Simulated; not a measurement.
Consider the formal hydrolysis of a W–F bond: `C[O][W]([OH])([F])([O]C)([O]C)[O]C` + H₂O → `C[O][W]([OH])([OH])([O]C)([O]C)[O]C` + H–F.

Calculated with an electronic-structure code (gas phase, PBE0-D4/def2-TZVP geometries, no zero-point term in ΔE). CCSD(T)/CBS adds triple-zeta CCSD(T) − MP2 to the extrapolated MP2 energy (def2 sets, frozen cores). This one scheme is used for every species. DFT in def2-TZVPP. B3LYP here is the variant with VWN-RPA as its local correlation; programs differ in this. def2 core potentials past Kr. For W outer-core shells are correlated without core-valence functions, which leaves a few kJ/mol of doubt a bond. One conformer a species, not always the lowest.

`C[O][W]([OH])([F])([O]C)([O]C)[O]C`:

Cartesian coordinates in Å:
```
C -2.675 0.424 -1.462
O -1.455 0.925 -1.015
W 0.102 0.346 -0.188
O 0.687 2.045 0.493
F 1.630 -0.526 0.589
O -0.671 0.088 1.527
C -0.178 0.182 2.822
O -0.409 -1.409 -0.680
C -0.257 -2.654 -0.073
O 1.234 0.735 -1.612
C 2.561 1.159 -1.704
H -2.598 -0.660 -1.597
H -2.937 0.896 -2.411
H -3.455 0.643 -0.726
H 0.511 2.321 1.394
H 0.815 -0.275 2.891
H -0.860 -0.326 3.509
H -0.105 1.231 3.145
H 0.797 -2.840 0.155
H -0.629 -3.434 -0.742
H -0.827 -2.685 0.863
H 2.833 1.251 -2.758
H 2.668 2.129 -1.208
H 3.218 0.434 -1.214
```

H₂O:

Cartesian coordinates in Å:
```
O -0.387 -0.009 -0.040
H 0.252 0.378 -0.641
H 0.135 -0.369 0.681
```

`C[O][W]([OH])([OH])([O]C)([O]C)[O]C`:

Cartesian coordinates in Å:
```
C -1.156 2.257 -1.014
O -0.682 0.959 -1.170
W 0.113 -0.288 0.040
O 0.818 -1.594 1.277
O 0.817 1.261 0.982
O -1.308 -0.097 1.264
C -1.386 0.187 2.623
O 1.812 -0.425 -0.750
C 3.108 -0.565 -0.266
O -0.662 -1.561 -1.093
C -1.300 -1.660 -2.323
H -1.282 2.723 -1.995
H -2.129 2.243 -0.506
H -0.467 2.855 -0.408
H 0.338 -1.863 2.060
H 1.631 1.658 0.669
H -0.724 1.022 2.872
H -2.417 0.443 2.879
H -1.094 -0.685 3.226
H 3.132 -1.329 0.517
H 3.769 -0.854 -1.087
H 3.475 0.381 0.157
H -2.178 -2.305 -2.230
H -0.619 -2.097 -3.061
H -1.609 -0.665 -2.662
```

H–F:

Z-matrix (Å, degrees):
```
F
H 1 0.920
```

Q: Is it downhill or uphill in electronic energy at CCSD(T)/CBS, and by how much? (Estimate.)

A: The calculation gave: Uphill: ΔE = +53.5 kJ/mol.

Q: What do these levels give: B97M-V, B3LYP-D4, PBE-QIDH, r2SCAN, B3LYP, r2SCANh, HF/def2-SVP, CCSD/def2-SVP, CCSD/def2-TZVPP, SCS-MP2/def2-QZVPP, HF/CBS(def2), MP2/CBS(def2)? (Estimate.)

A: the program gave: B97M-V 63.7, B3LYP-D4 58.8, PBE-QIDH 54.5, r2SCAN 63.2, B3LYP 65.0, r2SCANh 62.3, HF/def2-SVP 71.6, CCSD/def2-SVP 60.8, CCSD/def2-TZVPP 54.6, SCS-MP2/def2-QZVPP 54.7, HF/CBS(def2) 70.8, MP2/CBS(def2) 50.2 kJ/mol.

Largest T1 diagnostic among the species: 0.020, so the coupled-cluster value is less sure than usual.

In def2-TZVPP, CCSD(T) changes the Hartree–Fock value by −17.9 kJ/mol (the triples alone add −2.8 kJ/mol) and MP2 changes it by −21.2 kJ/mol. At CCSD(T), def2-SVP lies +5.2 kJ/mol from the extrapolated value and def2-TZVPP −1.7 kJ/mol. Leaving LDA and LC-ωPBE aside and taking each functional with its dispersion term where it has one, the values, not all of them listed here, spread over 10.3 kJ/mol, from revPBE-D4 to B97M-V. LDA lies −8.4 kJ/mol from PBE without D4.

Wall-clock times of runs on species here (2 to 25 atoms): PBE0-D4/def2-TZVP vibrational analysis (2 runs), 0.8 to 1.2 s each on 2 threads; PBE0-D4/def2-TZVPP single point (4 runs), 0.15 to 6 s each on 2 to 11 threads, plus one NVIDIA H100 GPU for 2 of the runs; B3LYP-D4/def2-TZVPP single point (4 runs), 0.25 to 9.5 s each on 2 to 11 threads, plus one NVIDIA H100 GPU for 2 of the runs; CCSD(T)/def2-SVP single point (4 runs), 0.15 to 8 s each on 2 to 11 threads, plus one NVIDIA H100 GPU for 2 of the runs; PBE0-D4/def2-TZVP relaxation (4 runs), 0.76 s to 5.6 min each on 2 to 11 threads, plus one NVIDIA H100 GPU for 2 of the runs; CCSD(T)/def2-TZVPP single point (4 runs), 0.25 s to 12 min each on 2 to 11 threads, plus one NVIDIA H100 GPU for 2 of the runs. The processor was AMD EPYC 7R13 (where recorded). Some hosts and some GPUs were shared, and the program was a development build.
